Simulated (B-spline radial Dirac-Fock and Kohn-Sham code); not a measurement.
## Photoelectron lines of Lr⁺ at 567 eV

System: Lr⁺ in the configuration [Rn] 5f14 7s2.

These are calculated numbers from a B-spline atomic structure program; the model is Dirac-Hartree-Slater photoionisation with all multipoles and Dirac-Fock thresholds. The asymmetry parameter β is from the dipole term alone. Kinetic energies are from the vacuum level.

The last column is dσ/dΩ = σ/(4π) · [1 − (β/2) P₂(cos θ)] at θ = 0° from the beam of unpolarised light.

```csv
subshell,electrons,binding (eV),kinetic (eV),σ (kb),β,dσ/dΩ (kb/sr)
5s,2,533.5,33.53,37.9,-0.26,3.40
5p1/2,2,442.9,124.1,42.8,0.83,2.00
5p3/2,4,326.6,240.4,147,-0.23,13.0
5d3/2,4,193.2,373.8,91.2,-0.67,9.67
5d5/2,6,175.9,391.1,166,-0.03,13.4
5f5/2,6,25.84,541.2,208,0.32,13.9
5f7/2,8,23.28,543.7,?,?,?
6s,2,88.72,478.3,10.4,0.53,0.605
6p1/2,2,58.51,508.5,6.73,0.00,0.535
6p3/2,4,39.01,528.0,25.7,0.32,1.72
7s,2,13.09,553.9,1.32,0.63,0.0718
```

Task: What are σ and β for 5f7/2?

Result: σ = 278 kb, the largest of all subshells and 27 % of the total, and β = 0.40, which gives dσ/dΩ = 17.7 kb/sr.
